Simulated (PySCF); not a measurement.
Compound: [Ga(CN)4]-, C4GaN4 (charge -1).
Cartesian coordinates in Å at the PBE0-D3(BJ)/def2-SVP level; atoms count from 1:
```xyz
9
C4GaN4 angstrom
Ga     0.0095   -0.0081    0.0012
C     -0.0001   -0.0084    1.9750
N     -0.0001   -0.0086    3.1364
C      1.8744   -0.0126   -0.6432
N      2.9722   -0.0128   -1.0215
C     -0.9064    1.6065   -0.6698
N     -1.4413    2.5568   -1.0694
C     -0.9170   -1.6175   -0.6682
N     -1.4586   -2.5647   -1.0662
```

Method used: PBE0-D3(BJ)/def2-SVP geometry optimisation, gas phase in PySCF 2.14.0.

Task: Which atoms are bound to Ga1, and at what distances?

Result: 4 atoms: C4 1.973 Å, C2 1.974 Å, C6 1.974 Å, C8 1.974 Å. The nearest atom not counted as bound is N5, at 3.13 Å (others tie with it).

Task: List the angles at Ga1.

Result: 
```
    angle  degrees  distance of the outer atoms (Å)
C2–Ga1–C6    109.7                             3.23
C2–Ga1–C8    109.7                             3.23
C6–Ga1–C8    109.5                             3.22
C2–Ga1–C4    109.3                             3.22
C4–Ga1–C8    109.3                             3.22
C4–Ga1–C6    109.2                             3.22
```

Task: What is the shape at Ga1?

Result: Tetrahedral: angles from 109.2° to 109.7°; τ4 = (360° − α − β)/141° = 1.00 with α and β the two widest (0 for a square, 1 for a tetrahedron).

Task: What are the other bond lengths?

Result: C2–N3 and 3 like bonds 1.161 Å.

Task: Give some angles away from the centre.

Result: Ga1–C2–N3 179.7°.

Task: What are the rotational constants (commonest isotopes, rigid rotor)?

Result: A = 1031, B = 1028, C = 1024 MHz: a spherical top.

Point group: Td (every atom within 0.08 Å of its image). Charge -1, singlet. The geometry's basis has no diffuse functions, a weakness for an anion. No frequency check.

Time and hardware: the PBE0-D3(BJ)/def2-SVP geometry optimisation behind this (9 atoms in its input) took 78 s of wall time on one thread of Intel Xeon 6975P-C, with a peak memory of 0.53 GiB. The host was shared with other jobs.
